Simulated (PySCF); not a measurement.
# Correlation energy of H- (hydrogen, charge -1)

1s2, closed-shell 1S. All numbers are calculated (PySCF 2.14, scalar relativity by spin-free X2C-1e, in aug-cc-pVQZ-DK). Frozen: nothing; 2 electrons correlated.

With two correlated electrons CCSD is exact within the correlated space (frozen core and kept virtual orbitals).

```
level  correlation energy (mhartree)
 CCSD                         -39.33
```

Diagnostics: T1 = 0.025, D1 = 0.0355, largest double amplitude 0.137.

Cost of the coupled-cluster step: 0.27 s of wall time on 1 thread of Neoverse-V1 (shared host), for 2 correlated electrons.

Iterations:

```
CC2 = 0
CCSD nocc = 1, nmo = 46
frozen orbitals []
max_cycle = 100
direct = 0
conv_tol = 1e-08
conv_tol_normt = 1e-06
diis_space = 8
diis_start_cycle = 0
Init t2, MP2 energy = -0.517098216118089  E_corr(MP2) -0.0292870953544713
Init E_corr(CCSD) = -0.029287095358523
cycle = 1  E_corr(CCSD) = -0.034814576654908  dE = -0.0055274813  norm(t1,t2) = 0.0411499
cycle = 2  E_corr(CCSD) = -0.0372595632789038  dE = -0.00244498662  norm(t1,t2) = 0.0202418
cycle = 3  E_corr(CCSD) = -0.0393610228131856  dE = -0.00210145953  norm(t1,t2) = 0.0122922
cycle = 4  E_corr(CCSD) = -0.0393806929927386  dE = -1.96701796e-05  norm(t1,t2) = 0.0044548
cycle = 5  E_corr(CCSD) = -0.0393302849565002  dE = 5.04080362e-05  norm(t1,t2) = 0.000508955
cycle = 6  E_corr(CCSD) = -0.0393336290309406  dE = -3.34407444e-06  norm(t1,t2) = 0.000134926
cycle = 7  E_corr(CCSD) = -0.0393332000006878  dE = 4.29030253e-07  norm(t1,t2) = 2.24493e-05
cycle = 8  E_corr(CCSD) = -0.0393331966003124  dE = 3.40037543e-09  norm(t1,t2) = 3.46268e-06
cycle = 9  E_corr(CCSD) = -0.0393333063083011  dE = -1.09707989e-07  norm(t1,t2) = 1.1293e-06
cycle = 10  E_corr(CCSD) = -0.0393332740565718  dE = 3.22517293e-08  norm(t1,t2) = 2.81617e-07
cycle = 11  E_corr(CCSD) = -0.0393332805210584  dE = -6.46448658e-09  norm(t1,t2) = 1.75444e-08
CCSD converged
E(CCSD) = -0.5271444012846758  E_corr = -0.03933328052105839
```
